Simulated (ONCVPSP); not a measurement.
## Varying the ONCV potential for plutonium

Base potential:

Pu (Z = 94), optimised norm-conserving Vanderbilt (ONCV), made with ONCVPSP 4.0.1 (PW91, scalar-relativistic). Core [Xe] 4f14 5d10, reference 5f6 6s2 6p6 7s1.75 7p0.25. Waves: 6s+7s: rc 2.40 bohr, ncon 3, nbas 7, qcut 5.8 1/bohr, 3 projectors, debl 2.1 Ha; 6p+7p: rc 2.35 bohr, ncon 5, nbas 9, qcut 6 1/bohr, 2 projectors; d scattering state at 0.25 Ha: rc 2.55 bohr, ncon 4, nbas 8, qcut 3.7 1/bohr, 2 projectors, debl 0.7 Ha; 5f: rc 1.55 bohr, ncon 3, nbas 7, qcut 10.7 1/bohr, 3 projectors, debl 0.9 Ha. Local part: polynomial inside 1.35 bohr (lpopt 4, dvloc0 4 Ha). Core correction: Teter function, fcfact 2.5, rcfact 1.65.

In the d channel the program set the typed energies aside and used 0.050, 0.750 Ha.

Cutoffs, loose and tight: the cutoffs (Ha) at which the residual kinetic energy of the hardest occupied pseudo-wave falls to 1 and 0.1 mHa per electron. They do not see the model core or the augmentation charge, which bear on the density cutoff. Test errors are all-electron minus pseudo excitation energies from the reference, over the configurations 5f6 6s2 6p6 7s2 7p0; 5f6 6s2 6p6 7s1 7p0; 5f6 6s2 6p6 7s0 7p0; 5f6 6s2 6p6 6d1 7s1 7p0. A dash means not determined; rows that change the core or the reference have their own tests.

| change | outcome | cutoff, loose | cutoff, tight | bound ghosts | GHOST(+) flags above zero | largest test error (meV) |
| --- | --- | --- | --- | --- | --- | --- |
| base | generated, projector energies reset by the program | 44 Ha | 49 Ha | none | s | -15 |
| f: nproj 2 | generated, projector energies reset by the program | 44 Ha | 49 Ha | none | s | -15 |
| core correction Teter function, fcfact 4.9, rcfact 1.65 | generated, projector energies reset by the program | 44 Ha | 49 Ha | none | s | -20 |
| s: qcut 7.5 | generated, projector energies reset by the program | 44 Ha | 49 Ha | none | s | -16 |
| f: qcut 8.7 | generated, projector energies reset by the program | 35 Ha | 83 Ha | none | s | -15 |
| local potential polynomial inside 1.35 bohr (lpopt 4, dvloc0 -0.5 Ha) | generated, projector energies reset by the program | 44 Ha | 49 Ha | none | s, p | -15 |
| f: debl 3.95 | generated, projector energies reset by the program | 44 Ha | 49 Ha | none | s | -15 |
| s: rc 1.66 | failed: ERROR pspot: first pseudo wave function has node, program will stop | – | – | – | – | – |
| f: rc 1.86 | generated, projector energies reset by the program | 39 Ha | 45 Ha | none | s | -15 |
| s: nbas 6 | generated, projector energies reset by the program | 44 Ha | 49 Ha | none | s | -15 |
| local potential polynomial inside 1.45 bohr (lpopt 5, dvloc0 -1 Ha) | generated, projector energies reset by the program | 44 Ha | 49 Ha | none | s, p, d | -15 |

Q: What comes out with this change to the base: core correction Teter function, fcfact 2.5, rcfact 1.98?

A: outcome: generated, projector energies reset by the program; cutoff, loose: 44 Ha; cutoff, tight: 49 Ha; bound ghosts: none; GHOST(+) flags above zero: s; largest test error (meV): -80.

Time and hardware: 12 timed runs behind this (1 unconverged or failed) lasted 0.45 to 9.5 s of wall time each (median 9.1 s), on one thread (processor not recorded).
